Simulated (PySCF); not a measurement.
Task: Give a GFN2-xTB geometry of `O=[S@@]([C@@](F)(C)C#C)[O-]`. (Charge -1.)

Result: 
```xyz
12
C4H4FO2S angstrom
C      2.1094    1.4263   -0.1943
C      1.2704    0.5988    0.0439
C      0.2470   -0.3322    0.3725
C     -0.3905   -1.0294   -0.8033
F      0.7354   -1.2822    1.2945
S     -1.2640    0.6556    1.3083
O     -2.3189   -0.3845    1.2819
O     -1.5105    1.7341    0.3229
H      2.8134    2.1747   -0.4066
H      0.2965   -1.7152   -1.3059
H     -0.7288   -0.2685   -1.5036
H     -1.2584   -1.5783   -0.4364
```

Any rigid rotation of these coordinates is as good. Atoms count from 1 in this order. The 3 C–C bonds span 1.202 Å (C1≡C2, drawn triple) to 1.508 Å (C3–C4, drawn single), a spread of 0.306 Å. Of the pairs four or more bonds apart, O7···H12 is among the closest relative to their van der Waals radii: 2.35 Å, 86 % of the sum of Bondi's values. S6 (sulfur bonded to C and 2 O) is pyramidal (angles 112.4°, 100.4° and 99.9°, sum 312.6°, 0.66 Å off the plane of its three neighbours).

Bonds between heavy atoms (Å): C1≡C2 1.202, C2–C3 1.422, C3–C4 1.508, C3–F5 1.411, C3–S6 2.033, S6=O7 1.482, S6–O8 1.482.

The geometry is computed with GFN2-xTB (gas phase).

Point group: C1 (no symmetry element, even within 0.4 Å). No frequency check. Torsions: C2–C3–S6–O7 168°.

One conformer stands for the species.

The TDDFT CAM-B3LYP/def2-SVPD run behind this (12 atoms in its input) took 45 s (wall time) on one thread of Arm Neoverse V2, with a peak memory of 0.94 GiB. The host was shared with other jobs.
